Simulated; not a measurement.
C2H5BO (SMILES B1CCO1): methods side by side

C2H5BO has 9 atoms, charge 0, and is taken as a singlet. SMILES: `B1CCO1`. The shape was relaxed beforehand at PBE0/def2-SVP.

```tsv
atom	x (Å)	y (Å)	z (Å)
B	-0.4042	0.3003	-1.0836
C	0.5083	0.6183	0.1737
C	-0.1018	-0.7211	0.6137
O	-0.8835	-0.8772	-0.5950
H	-0.7032	0.7747	-2.1526
H	0.2358	1.4893	0.7874
H	1.5972	0.6170	0.0198
H	-0.7625	-0.6864	1.4946
H	0.6023	-1.5611	0.7249
```

Quantity: the dissociation energy of the H5–B1 bond into doublet H and doublet C2H4BO (shapes relaxed at PBE0/def2-SVP, no zero-point term), in eV. The values are calculated.

```csv
level,kind,program,value (eV),CPU time (all runs)
HF/def2-SVP,Hartree–Fock,unnamed code,3.88,0.98 s
SVWN5/def2-SVP,LDA,unnamed code,5.03,1.9 s
PBE/def2-SVP,GGA,unnamed code,4.59,3.8 s
r2SCAN/def2-SVP,meta-GGA,unnamed code,4.57,7.4 s
PBE0-D4/def2-SVP,global hybrid,unnamed code,4.64,4.1 s
wB97M-V/def2-SVP,range-separated hybrid,unnamed code,4.89,17 s
B2PLYP/def2-SVP,double hybrid,unnamed code,4.71,5.9 s
RPA@PBE/def2-SVP,RPA,unnamed code,4.66,5.3 s
```

The values span 3.88 to 5.03 eV. Hartree–Fock misses the correlation of the electron pair that is broken and comes out low. Measured bond enthalpies also hold zero-point and thermal terms, a few tenths of an eV less. CPU times are rough (shared hosts, several kinds of processor): they show what a rung costs within a factor of a few.
